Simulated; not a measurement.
# Molecular dynamics of CH₅Al₂FOSi

The input (input.yaml):

```yaml
crystal:
  periodic: [false, false, false]
  atoms:
    - { symbol: F, position_ang: [-1.966188, -1.989533, -0.099859] }
    - { symbol: Si, position_ang: [-0.69481, -1.07685, 0.488876] }
    - { symbol: C, position_ang: [0.580794, -0.719045, -0.883043] }
    - { symbol: Al, position_ang: [1.171218, 1.10188, -0.622479] }
    - { symbol: O, position_ang: [0.172938, 2.057882, 0.401865] }
    - { symbol: Al, position_ang: [-1.044368, 1.112937, 1.157393] }
    - { symbol: H, position_ang: [-0.014986, -1.903943, 1.502481] }
    - { symbol: H, position_ang: [0.088455, -0.797597, -1.870171] }
    - { symbol: H, position_ang: [1.409225, -1.446375, -0.899075] }
    - { symbol: H, position_ang: [2.386153, 1.772979, -1.218653] }
    - { symbol: H, position_ang: [-2.022932, 1.830565, 2.063266] }
basis:
  gaussian: { orbitals: STO-3G }
hamiltonian:
  xc: pbe
  dispersion: d4
md:
  timestep: 1.0
  n_steps: 258
  ensemble: nve
  temperature: 700.0
  initial_velocities: maxwell_boltzmann
  seed: 547360
scf:
  lower_state_search: "off"
```

Run as:

```bash
$ dft run input.yaml --threads 1 --pin off --max-ram 2048MiB --backend cpu --events-out ev --progress --plain --runs-dir out
```

It starts from a relaxed structure.

Output, in part (step lines, the closing report, with atoms numbered from 0):

```
md step     0: t =     0.00 fs  T =   700.0 K  F+E_penalty+E_count = -26607.73224612 eV  E_kin = 0.814338 eV  conserved = -26606.91790813 eV  (16 SCF iters)
[... lines left out ...]
Total energy: -26607.32336410 eV, -977.8010985393 hartree
Atom 0 at    -2.010485    -1.952414    -0.175121 Å, force     1.237803     0.361105     0.867070 eV/Å
Atom 1 at    -0.668974    -1.144979     0.555066 Å, force    -1.297998     0.074782     0.638420 eV/Å
Atom 2 at     0.531439    -0.701825    -0.781029 Å, force     1.524522    -0.718729    -1.181872 eV/Å
Atom 3 at     1.164032     1.119091    -0.628174 Å, force    -0.741524    -0.227443     0.447756 eV/Å
Atom 4 at     0.175043     2.143919     0.374790 Å, force    -0.091615    -0.843107    -0.022119 eV/Å
Atom 5 at    -0.999207     1.087663     1.120544 Å, force     0.861301    -0.397047    -0.576169 eV/Å
Atom 6 at    -0.004103    -1.912718     1.667325 Å, force    -0.430321     0.010144    -0.715542 eV/Å
Atom 7 at    -0.114593    -0.621516    -1.683587 Å, force     0.308550    -0.291532    -0.195094 eV/Å
Atom 8 at     1.352323    -1.457094    -1.016720 Å, force    -1.006881     0.826158     0.136164 eV/Å
Atom 9 at     2.262595     1.635456    -1.482539 Å, force     0.464366     0.429126    -0.143109 eV/Å
Atom 10 at    -1.997058     1.655168     2.020653 Å, force    -0.828204     0.776543     0.744494 eV/Å
Dipole moment:     0.124320     0.152183     0.065766 e Å
```

The steps, from the saved trajectory:

| time (fs) | T (K) | potential energy less start (eV) | conserved less start (meV/atom) |
| --- | --- | --- | --- |
| 0 | 700 | 0.000 | 0.00 |
| 8 | 330 | 0.434 | 0.34 |
| 16 | 203 | 0.585 | 0.62 |
| 24 | 387 | 0.372 | 0.65 |
| 32 | 200 | 0.590 | 0.78 |
| 40 | 450 | 0.293 | 0.23 |
| 48 | 381 | 0.375 | 0.35 |
| 56 | 321 | 0.446 | 0.47 |
| 64 | 435 | 0.313 | 0.35 |
| 72 | 304 | 0.468 | 0.72 |
| 80 | 395 | 0.362 | 0.59 |
| 88 | 167 | 0.625 | 0.52 |
| 96 | 339 | 0.424 | 0.39 |
| 104 | 530 | 0.200 | 0.22 |
| 112 | 318 | 0.449 | 0.50 |
| 120 | 414 | 0.339 | 0.58 |
| 128 | 257 | 0.522 | 0.53 |
| 136 | 229 | 0.555 | 0.63 |
| 144 | 468 | 0.274 | 0.35 |
| 152 | 322 | 0.443 | 0.34 |
| 160 | 394 | 0.360 | 0.38 |
| 168 | 336 | 0.429 | 0.48 |
| 176 | 354 | 0.409 | 0.65 |
| 184 | 403 | 0.352 | 0.54 |
| 192 | 210 | 0.575 | 0.45 |
| 200 | 384 | 0.372 | 0.37 |
| 208 | 280 | 0.494 | 0.46 |
| 216 | 466 | 0.276 | 0.28 |
| 224 | 465 | 0.279 | 0.50 |
| 232 | 207 | 0.582 | 0.74 |
| 240 | 377 | 0.381 | 0.50 |
| 248 | 306 | 0.463 | 0.46 |
| 256 | 363 | 0.394 | 0.17 |

The run went to its last step. The conserved energy stayed within 0.85 meV per atom of its start (net change 0.56 meV per atom), so the integration is sound. Over the second half the temperature averaged 0.49 of the 700 K drawn at the start: a run that starts near a minimum puts about half its kinetic energy into the potential. A run of 0.26 ps of so small a system gives no equilibrium averages. Limits of this set-up: minimal basis.

The same pairs are bonded in the first frame and the last. Pairs count as bonded within 1.25 times the sum of covalent radii (0.12 Å more for H–H).

Last frame:

```xyz
11
Properties=species:S:1:pos:R:3
F -2.010 -1.952 -0.175
Si -0.669 -1.145 0.555
C 0.531 -0.702 -0.781
Al 1.164 1.119 -0.628
O 0.175 2.144 0.375
Al -0.999 1.088 1.121
H -0.004 -1.913 1.667
H -0.115 -0.622 -1.684
H 1.352 -1.457 -1.017
H 2.263 1.635 -1.482
H -1.997 1.655 2.021
```

Run time: 10 min on 1 thread of Arm Neoverse V1, on a shared host, peak memory 0.089 GiB.
